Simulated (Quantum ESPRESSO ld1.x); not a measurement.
Task: The mean radii <r> (bohr) of the occupied orbitals of an atom or ion are listed with their occupations. All-electron calculation, scalar-relativistic Kohn-Sham, LDA (Slater exchange, VWN5 correlation), spin-polarised, spherical densities, point nucleus. Program: ld1.x of Quantum ESPRESSO 7.5.

| orbital | occ. | <r> |
|---|---|---|
| 1s up | 1 | 0.01299 |
| 1s down | 1 | 0.01299 |
| 2s up | 1 | 0.05455 |
| 2s down | 1 | 0.05455 |
| 2p up | 3 | 0.05133 |
| 2p down | 3 | 0.05133 |
| 3s up | 1 | 0.1409 |
| 3s down | 1 | 0.1409 |
| 3p up | 3 | 0.1459 |
| 3p down | 3 | 0.1459 |
| 3d up | 5 | 0.1329 |
| 3d down | 5 | 0.1329 |
| 4s up | 1 | 0.3039 |
| 4s down | 1 | 0.3039 |
| 4p up | 3 | 0.3289 |
| 4p down | 3 | 0.3289 |
| 4d up | 5 | 0.3405 |
| 4d down | 5 | 0.3405 |
| 4f up | 7 | 0.3335 |
| 4f down | 7 | 0.3333 |
| 5s up | 1 | 0.6232 |
| 5s down | 1 | 0.6223 |
| 5p up | 3 | 0.7011 |
| 5p down | 3 | 0.6996 |
| 5d up | 5 | 0.8058 |
| 5d down | 5 | 0.8028 |
| 6s up | 1 | 1.256 |
| 6s down | 1 | 1.256 |
| 6p up | 2 | 1.439 |
| 5f up | 3 | 1.035 |

Name the element and its charge. Open shells, if any, are filled with parallel spins first.

Result: Z = 95, americium, charge +10: Am10+ in [Hg] 5f3 6p2. The 1s radius gives Z: for a bare nucleus <r> = (2 gamma + 1)/(2Z) with gamma = sqrt(1 - (Z/c)^2), 0.01285 bohr for Z = 95, and screening makes it slightly larger (0.01299 here). The occupations add up to 85, and the charge is Z minus that.

Run time: the run behind this took 0.96 s on one thread (processor not recorded).
